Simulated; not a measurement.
# A barrier at the coupled-cluster level

Start structure (SiH4Cl3OF, singlet), relaxed at PBE0-D4/def2-TZVP:

```xyz
10
angstrom
Si -0.4577 -1.5074 0.9218
H -1.4065 -1.8526 -0.1370
Cl -1.7074 1.0928 -1.4228
Cl -1.2366 -0.2068 2.2530
Cl 0.1805 -3.1797 1.8720
H 1.4176 1.0506 -0.3407
F 0.8357 -0.8284 0.2775
H 1.7277 2.0160 -1.4989
O 1.1398 1.8770 -0.7518
H -0.4930 1.5386 -1.1730
```

The step: SiHCl₂F ([F][SiH]([Cl])[Cl]) + HCl + H₂O → SiCl₃F ([F][Si]([Cl])([Cl])[Cl]) + H₂O + H₂; bonds formed: Si1–Cl3, H2–H8, O9–H10; bonds broken: Si1–H2, Cl3–H10, H8–O9. Program: an electronic-structure code. Basis: def2-TZVPP and def2-QZVPP. Cores are frozen in the correlated methods. Extrapolation: Hartree–Fock as exp(−7.88 √X), correlation as X^−2.97. Energies below are by CCSD(T) at an estimated basis limit (MP2 extrapolated from triple and quadruple zeta, plus CCSD(T) − MP2 in triple zeta).

(1) What are the electronic barrier and the energy of the step, from the start structure to the end structure? (An estimate is asked for; the value comes from the calculation.)

T1 diagnostic: at most 0.011.

## Answers

(1) The calculation gives: Barrier 1.592 eV; step energy -0.462 eV (downhill); reverse barrier, their difference, 2.054 eV. Barrier and step energy count from the start structure, the reverse barrier from the end structure.

The saddle point: One imaginary mode of 263i cm⁻¹.
```tsv
pair	start (Å)	saddle (Å)	end (Å)
Si1–Cl3	3.72	2.29	2.02
H2–H8	5.16	1.22	0.75
O9–H10	1.72	1.04	0.96
Si1–H2	1.46	1.57	4.79
Cl3–H10	1.32	1.85	3.33
H8–O9	0.96	1.07	2.57
```

Zero-point energy (harmonic, PBE0-D4): ZPE is 1.320 eV at the start and 1.368 eV at the saddle, so the barrier goes from 1.592 to 1.640 eV.

Labels in which every atom is bracketed show which atoms are joined, not bond orders.

For scale, one of the runs: CCSD(T)/def2-TZVPP, 286 basis functions, launched by `dft run in.yaml --threads 8 --pin off --events-out ev --progress --plain --max-ram 19148MiB`. Hardware: 8 CPU threads of an Arm Neoverse V2, shared host. Wall time 4 min; peak host memory 8.3 GiB.
